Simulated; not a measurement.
Isolated molecules relaxed with PBE0-D4/def2-TZVP; ΔE leaves out vibrations. CBS: MP2 limit from def2 TZ/QZ plus the TZ coupled-cluster correction, frozen cores. Functionals use def2-TZVPP. Each species was taken in one conformer, which may not be the lowest.

`C=NB(F)[SiH3]` + `CSC=N` → `CSB(F)[SiH3]` + `C=NC=N`  (formal exchange of groups at a B–N bond)

**Question.** Is it downhill or uphill in electronic energy at CCSD(T)/CBS, and by how much? (Estimate.)

**Answer.** The program gave: Uphill: ΔE = +3.8 kcal/mol.

**Question.** What do these levels give: PBE0-D4, ωB97X-V, ωB97M-V, r2SCAN, PBE0, MP2/def2-TZVPP, SCS-MP2/def2-TZVPP, CCSD/def2-TZVPP, CCSD(T)/def2-TZVPP, SCS-MP2/def2-QZVPP, HF/CBS(def2), CCSD/CBS(def2)? (Estimate.)

**Answer.** Computed: PBE0-D4 5.3, ωB97X-V 4.2, ωB97M-V 4.9, r2SCAN 6.4, PBE0 5.7, MP2/def2-TZVPP 4.1, SCS-MP2/def2-TZVPP 3.9, CCSD/def2-TZVPP 3.1, CCSD(T)/def2-TZVPP 2.8, SCS-MP2/def2-QZVPP 4.5, HF/CBS(def2) 3.4, CCSD/CBS(def2) 4.0 kcal/mol.

Largest T1 diagnostic among the species: 0.015.

From PBE to PBE0 (25 % exact exchange), in def2-TZVPP and without D4, ΔE moves by −1.3 kcal/mol.

Wall-clock times of runs on species here (8 to 11 atoms): PBE0-D4/def2-TZVPP single point (4 runs), 2.5 to 3.4 s each on 2 to 4 threads; PBE0-D4/def2-TZVP vibrational analysis (2 runs), 77 s to 1.7 min each on 2 threads. They ran on Arm Neoverse V1 or Arm Neoverse V2 (where recorded). Some hosts were shared with other jobs. The program was a development build.
